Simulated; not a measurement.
The same group exchange along the group F, Cl, Br, I.

Calculated with an electronic-structure code (gas phase, PBE0-D4/def2-TZVP geometries, no zero-point term in ΔE). CCSD(T)/CBS adds triple-zeta CCSD(T) − MP2 to the extrapolated MP2 energy (def2 sets, frozen cores). This one scheme is used for every species. DFT in def2-TZVPP. def2 core potentials past Kr. For Br, I outer-core shells are correlated without core-valence functions, which leaves a few kJ/mol of doubt a bond. Scalar relativity is left out up to krypton. Close contacts that the SMILES don't draw, and that count in the energies: H···Al 2.01 Å in `B[CH](B)[AlH2]`.

```tsv
reaction	PBE0-D4 (kJ/mol)	B97M-V (kJ/mol)	RPA@PBE/def2-TZVPP (kJ/mol)	CCSD(T)/CBS(def2) (kJ/mol)
`[F][AlH2]` + `BC(B)C` → `B[CH](B)[AlH2]` + fluoromethane	138	148	153	158
`[AlH2][Cl]` + `BC(B)C` → `B[CH](B)[AlH2]` + `CCl`	96	106	106	107
`[AlH2][Br]` + `BC(B)C` → `B[CH](B)[AlH2]` + `CBr`	88	92	93	98
`[AlH2][I]` + `BC(B)C` → `B[CH](B)[AlH2]` + `CI`	70	67	72	74
```

Largest T1 diagnostic: 0.014, for `B[CH](B)[AlH2]`.

Wall-clock times of runs on species here: PBE0-D4/def2-TZVP vibrational analysis (10 runs), 2.9 s to 3.3 min each. They ran on 2 to 4 threads of various AMD EPYC and Arm Neoverse processors (where recorded). Some shared hosts; development build.
